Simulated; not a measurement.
Species: Bk2+. Configuration: [Rn] 5f9.

Calculated with a radial shooting solver on a logarithmic mesh with Libxc functionals: Dirac Kohn-Sham, exchange-only B88, spin-unpolarised, spherical densities, finite nucleus; open shells are shared between the two j in proportion to 2j + 1; Fermi nuclear charge, rms radius 5.82 fm (estimated from 0.836 A^(1/3) + 0.57 fm).

Energy parts (eV):
| part | energy |
|---|---|
| total | -876056.52 |
| kinetic | 1104799.45 |
| electron-nucleus | -2289628.37 |
| Hartree | 323043.87 |
| exchange | -14271.48 |

Orbitals (lengths in bohr, moments of r in powers of bohr; r(max) is where P^2 peaks):
1s1/2: occ. 2; eigenvalue (eV) -131722.1; r(max) 0.007361; <r^4> 1.474e-07; <1/r> 135.0; small-component weight 1.44e-01
2s1/2: occ. 2; eigenvalue (eV) -25119.17; r(max) 0.04471; <r^4> 0.00001942; <1/r> 34.58; small-component weight 3.44e-02
2p1/2: occ. 2; eigenvalue (eV) -24300.63; r(max) 0.03137; <r^4> 0.00001088; <1/r> 34.61; small-component weight 3.46e-02
2p3/2: occ. 4; eigenvalue (eV) -19303.36; r(max) 0.04098; <r^4> 0.00002259; <1/r> 24.24; small-component weight 2.86e-02
3s1/2: occ. 2; eigenvalue (eV) -6455.872; r(max) 0.1266; <r^4> 0.0006894; <1/r> 12.50; small-component weight 1.19e-02
3p1/2: occ. 2; eigenvalue (eV) -6074.746; r(max) 0.1167; <r^4> 0.0005771; <1/r> 12.43; small-component weight 1.19e-02
3p3/2: occ. 4; eigenvalue (eV) -4907.398; r(max) 0.1356; <r^4> 0.0009808; <1/r> 9.678; small-component weight 1.01e-02
3d3/2: occ. 4; eigenvalue (eV) -4302.270; r(max) 0.1038; <r^4> 0.0006118; <1/r> 9.582; small-component weight 9.99e-03
3d5/2: occ. 6; eigenvalue (eV) -4072.854; r(max) 0.1088; <r^4> 0.0007096; <1/r> 9.059; small-component weight 9.56e-03
4s1/2: occ. 2; eigenvalue (eV) -1702.977; r(max) 0.2809; <r^4> 0.01362; <1/r> 5.367; small-component weight 4.41e-03
4p1/2: occ. 2; eigenvalue (eV) -1526.859; r(max) 0.2762; <r^4> 0.01365; <1/r> 5.262; small-component weight 4.31e-03
4p3/2: occ. 4; eigenvalue (eV) -1214.439; r(max) 0.3123; <r^4> 0.02192; <1/r> 4.318; small-component weight 3.62e-03
4d3/2: occ. 4; eigenvalue (eV) -934.2490; r(max) 0.2992; <r^4> 0.02227; <1/r> 4.144; small-component weight 3.41e-03
4d5/2: occ. 6; eigenvalue (eV) -877.8969; r(max) 0.3094; <r^4> 0.02529; <1/r> 3.960; small-component weight 3.25e-03
4f5/2: occ. 6; eigenvalue (eV) -508.7904; r(max) 0.2598; <r^4> 0.02461; <1/r> 3.713; small-component weight 2.91e-03
4f7/2: occ. 8; eigenvalue (eV) -493.4590; r(max) 0.2642; <r^4> 0.02615; <1/r> 3.643; small-component weight 2.84e-03
5s1/2: occ. 2; eigenvalue (eV) -395.5158; r(max) 0.5755; <r^4> 0.2297; <1/r> 2.421; small-component weight 1.49e-03
5p1/2: occ. 2; eigenvalue (eV) -324.0988; r(max) 0.5886; <r^4> 0.2685; <1/r> 2.310; small-component weight 1.39e-03
5p3/2: occ. 4; eigenvalue (eV) -245.4454; r(max) 0.6616; <r^4> 0.4371; <1/r> 1.952; small-component weight 1.14e-03
5d3/2: occ. 4; eigenvalue (eV) -140.5244; r(max) 0.7051; <r^4> 0.6988; <1/r> 1.732; small-component weight 9.32e-04
5d5/2: occ. 6; eigenvalue (eV) -128.8230; r(max) 0.7284; <r^4> 0.8082; <1/r> 1.659; small-component weight 8.76e-04
5f5/2: occ. 3.85714; eigenvalue (eV) -17.0612; r(max) 0.8899; <r^4> 7.699; <1/r> 1.115; small-component weight 4.30e-04
5f7/2: occ. 5.14286; eigenvalue (eV) -15.5981; r(max) 0.9089; <r^4> 9.370; <1/r> 1.078; small-component weight 4.05e-04
6s1/2: occ. 2; eigenvalue (eV) -66.8725; r(max) 1.215; <r^4> 5.717; <1/r> 1.007; small-component weight 3.57e-04
6p1/2: occ. 2; eigenvalue (eV) -45.9849; r(max) 1.321; <r^4> 9.376; <1/r> 0.8898; small-component weight 2.83e-04
6p3/2: occ. 4; eigenvalue (eV) -33.8437; r(max) 1.534; <r^4> 18.34; <1/r> 0.7340; small-component weight 2.02e-04
6d3/2: occ. 0; eigenvalue (eV) -12.7638; r(max) 2.150; <r^4> 122.0; <1/r> 0.4698; small-component weight 7.90e-05
6d5/2: occ. 0; eigenvalue (eV) -12.0703; r(max) 2.269; <r^4> 148.3; <1/r> 0.4443; small-component weight 7.04e-05
7s1/2: occ. 0; eigenvalue (eV) -14.5533; r(max) 3.038; <r^4> 243.4; <1/r> 0.3691; small-component weight 5.37e-05
7p1/2: occ. 0; eigenvalue (eV) -10.6169; r(max) 3.625; <r^4> 510.9; <1/r> 0.3060; small-component weight 3.76e-05
7p3/2: occ. 0; eigenvalue (eV) -9.1948; r(max) 4.192; <r^4> 845.8; <1/r> 0.2681; small-component weight 3.05e-05

The highest occupied level is 5f7/2 at -15.598 eV. Summed over all electrons, <r^2> = 55.34 bohr^2, which gives a Langevin (diamagnetic) susceptibility term of -43.8 x 10^-6 cm^3/mol. For comparison, the ionisation energy in NIST's Atomic Spectra Database is 21.6 eV (semi-empirical). In exact Kohn-Sham theory the highest level is minus the ionisation energy, but local and semilocal functionals leave it too shallow, through self-interaction and a potential that decays too fast; potentials with the right tail come closer.

Beside tabulated values, note that spin-unpolarised runs miss the spin-polarisation part of the exchange energy of open shells.

Cost: the calculation behind this took 0.21 s (wall time) on one thread (processor not recorded).
